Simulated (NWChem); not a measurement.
```json
[
 {"": "A", "SMILES": "F[Si@H](Cl)[SiH2]Cl", "formula": "Si2H3Cl2F", "geometry optimised at": "PBE0/def2-SVP"},
 {"": "B", "SMILES": "CC1CC1", "formula": "C4H8", "geometry optimised at": "PBE-D3(BJ)/def2-SVP"},
 {"": "C", "SMILES": "[PH2][AlH2]", "formula": "AlPH4", "geometry optimised at": "PBE0/def2-SVP"},
 {"": "D", "SMILES": "C=C1CN[SiH2]1", "formula": "C3H7NSi", "geometry optimised at": "PBE0/def2-SVP"}
]
```

Problem. Rank by lowest singlet excitation energy, lowest first, as NWChem gives it at PBE0/6-31+G*, TDA. Flexible species stand in one conformer each, which need not be the lowest.

Solution. C (4.47 eV), D (5.04 eV), A (6.01 eV), B (7.25 eV)
